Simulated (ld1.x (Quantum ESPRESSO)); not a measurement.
## magnesium ultrasoft: all-electron and pseudo phase curves

Mg (Z = 12), ultrasoft, made with ld1.x (Quantum ESPRESSO) 7.5 (revPBE, scalar-relativistic). Core [Ne], reference 3s2 3p0. Waves: 3s (bound): rcut 2.25, rcutus 2.95 bohr; 3s channel at 2.2 Ry: rcut 2.25, rcutus 2.95 bohr; 3p (bound, empty): rcut 3.10, rcutus 3.50 bohr; 3p channel at 0.25 Ry: rcut 3.10, rcutus 3.50 bohr; 3d channel at -0.2 Ry: rc 3.30 bohr. Local part: the d channel. Core correction: Bessel-smoothed model core inside 2.75 bohr. Augmentation charge: PSQ, radius 2.50 bohr.

The phase is arctan(r·u′/u) with u = r·R(r), unwrapped; energies in Ry, scanned from -2 to 5 Ry. A pole is an energy at which the radial function vanishes at the test radius. The pseudo phase is shifted by a multiple of π to meet the all-electron one at the reference energy, and phase errors are pseudo minus all-electron; the curves can meet again beyond the range given. Levels narrower than the energy grid can be missing from the lists of poles.

Task: For each channel, where are the poles, and over which energies does the pseudopotential scatter like the atom?

Result:

```csv
channel,radius (bohr),reference energy (Ry),"poles, all-electron","poles, pseudo",unbroken range about the reference energy with phases within 0.05 rad,phase error 1 Ry above the reference energy (rad)
s,3.80,-0.34,"0.08, 3.13","0.08, 3.12",below 4.6,-0.000
p,3.80,-0.10,"0.59, 3.63","0.59, 3.22",below 1.6,-0.001
d,3.80,-0.20,"1.23, 3.92","1.27, 4.43",below 1.9,+0.010
```

Phases in the s channel:

| E (Ry) | all-electron | pseudo |
| --- | --- | --- |
| -2.00 | 1.358 | 1.358 |
| -1.52 | 1.311 | 1.311 |
| -1.04 | 1.203 | 1.203 |
| -0.56 | 0.548 | 0.548 |
| -0.08 | -1.462 | -1.462 |
| 0.40 | -1.705 | -1.706 |
| 0.88 | -1.922 | -1.923 |
| 1.36 | -2.936 | -2.940 |
| 1.84 | -4.357 | -4.357 |
| 2.32 | -4.584 | -4.584 |
| 2.80 | -4.672 | -4.672 |
| 3.28 | -4.729 | -4.730 |
| 3.76 | -4.780 | -4.783 |
| 4.24 | -4.844 | -4.858 |
| 4.72 | -4.971 | -5.062 |

Cost: the calculation behind this needed 1.6 s of wall time on one thread (processor not recorded).
